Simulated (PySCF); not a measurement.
Spectrum to structure. Method: TDDFT B3LYP/def2-SVPD, vertical, gas phase, core orbitals frozen in the response (PySCF 2.14.0, density-fitted response routines). Geometries: GFN2-xTB, one conformer each.

```csv
state,E (eV),f,"main configurations (H = HOMO, L = LUMO)"
S1,4.24,0.0008,"H→L (82%), H→L+1 (16%)"
S2,5.46,0.0010,"H→L+1 (82%), H→L (16%)"
S3,6.05,0.0020,"H-1→L (76%), H-1→L+1 (20%)"
S4,6.10,0.012,"H→L+2 (86%), H→L+3 (9%)"
S5,6.16,0.0062,"H→L+3 (76%), H-2→L (13%)"
S6,6.25,0.020,"H-2→L (76%), H→L+3 (10%)"
S7,6.47,0.0017,"H-1→L+1 (52%), H-3→L (29%), H-1→L (11%)"
S8,6.49,0.0064,"H-3→L (49%), H-1→L+1 (25%), H-3→L+1 (10%)"
```

Orbital energies (eV): HOMO-3 -9.19, HOMO-2 -9.00, HOMO-1 -8.83, HOMO -7.67, LUMO -1.74, LUMO+1 -1.33, LUMO+2 -0.73.

Problem. Which candidate is it? All have the formula C3H5Cl3OSi.
A. `O=C[C@H]([SiH3])C(Cl)(Cl)Cl`
B. `C(/C(=C/Cl)O[SiH3])(Cl)Cl`
C. `O=C([SiH3])CC(Cl)(Cl)Cl`
D. `[SiH3]O/C(=C/Cl)C(Cl)Cl`

Solution. A. Its S1 lies at 4.24 eV; the nearest of the others has S1 at 3.35 eV. S1 is HOMO→LUMO (82%), HOMO→LUMO+1 (16%). Löwdin shares by element: HOMO oxygen 59%, carbon 25% or more, hydrogen 8% or more; LUMO carbon 35% or more, oxygen 23%, chlorine 14% or more (atoms not listed hold the other 29%). At the same level the other candidates give, for their lowest levels:
- `O=C([SiH3])CC(Cl)(Cl)Cl`: 3.35 eV (f 0.001); 5.06 eV (f 0.002); 5.69 eV (f 0.001); 5.72 eV (f 0.011); 5.83 eV (f 0.033); T1 2.72 eV; HOMO -7.15, LUMO -2.18 eV
- `[SiH3]O/C(=C/Cl)C(Cl)Cl`: 5.25 eV (f 0.010); 5.31 eV (f 0.294); 5.77 eV (f 0.001); 6.10 eV (f 0.000); 6.22 eV (f 0.000); T1 3.56 eV; HOMO -6.91, LUMO -1.29 eV
- `[SiH3]O/C(=C\Cl)C(Cl)Cl`: 5.13 eV (f 0.089); 5.30 eV (f 0.049); 5.81 eV (f 0.000); 5.90 eV (f 0.001); 6.23 eV (f 0.000); T1 3.55 eV; HOMO -6.86, LUMO -1.27 eV

Shape of the structure used: `[O:1]=[CH:2][C@H:3]([SiH3:4])[C:5]([Cl:6])([Cl:7])[Cl:8]`: O1–C2–C3–Si4 -81°, C2–C3–C5–Cl6 -51°.
Triplets come from the Tamm–Dancoff approximation.

Time and hardware: 4 timed runs behind this (TDDFT B3LYP/def2-SVPD; inputs of 13 atoms) took 41 to 90 s of wall time each, on one thread of Arm Neoverse N1 or Arm Neoverse V2. The hosts were shared, so the times are rough.
